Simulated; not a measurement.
Task: All-electron atom: the fermium ion Fm3+ in [Hg] 5f11 6p5.75 7p0.25 (fractional occupations, a model configuration). All-electron calculation, scalar-relativistic Kohn-Sham, OLYP, spin-polarised, spherical densities, finite nucleus; open shells are filled with parallel spins first (spin-orbit coupling, left out, can overturn this in heavy ions); Fermi nuclear charge, rms radius 5.89 fm (estimated from 0.836 A^(1/3) + 0.57 fm). Program: a radial shooting solver on a logarithmic mesh with Libxc functionals. Some entries of the table are withheld. Estimate them.

orbital  occ.  eigenvalue (Ry)  r(max) (bohr)  <1/r> (bohr^-1)
1s up       1        -10479.13       0.006921            143.7
1s down     1        -10479.13       0.006921            143.7
2s up       1        -2027.774        0.04226            33.94
2s down     1        -2027.771        0.04226            33.94
2p up       3        -1630.868        0.03708            26.91
2p down     3        -1630.865        0.03708            26.91
3s up       1        -527.1974         0.1203            12.40
3s down     1        -527.1623         0.1203            12.40
3p up       3        -419.0669         0.1253            10.46
3p down     3        -419.0295         0.1253            10.46
3d up       5        -337.0431         0.1028            9.596
3d down     5        -337.0129         0.1028            9.597
4s up       1        -142.3177         0.2669            5.439
4s down     1        -142.2934         0.2669            5.438
4p up       3        -107.1004         0.2894            4.668
4p down     3        -107.0788         0.2894            4.668
4d up       5        -75.84457         0.2918            4.211
4d down     5        -75.82014         0.2918            4.211
4f up       7        -44.22057         0.2493            3.873
4f down     7        -44.18450         0.2493            3.874
5s up       1        -34.54110         0.5427            2.518
5s down     1        -34.43457         0.5424            2.522
5p up       3        -23.23890         0.6080            2.138
5p down     3        -23.10812         0.6075            2.141
5d up       5        -12.52858         0.6775            1.797
5d down     5        -12.37883         0.6767            1.800
6s up       1         -6.76076          1.133            1.079
6s down     1         -6.61875          1.135            1.074
6p up       3         -4.05767          1.369           0.8450
6p down  2.75         -3.95292          1.376           0.8358
5f up       7         -2.76882            (1)            1.262
5f down     4         -2.61862            (2)            1.255
7s down     0         -1.87625          2.773           0.4190
7s up       0         -1.85679          2.690           0.4308
6d up       0         -1.80989          1.880           0.5576
6d down     0         -1.77961          1.918           0.5365
7p down     0         -1.36355          3.442           0.3399
7p up    0.25         -1.32451          3.397           0.3370

Result: 
(1) 5f up r(max) (bohr): 0.8183
(2) 5f down r(max) (bohr): 0.8172

The calculation behind this took 0.48 s of wall time on one thread (processor not recorded).
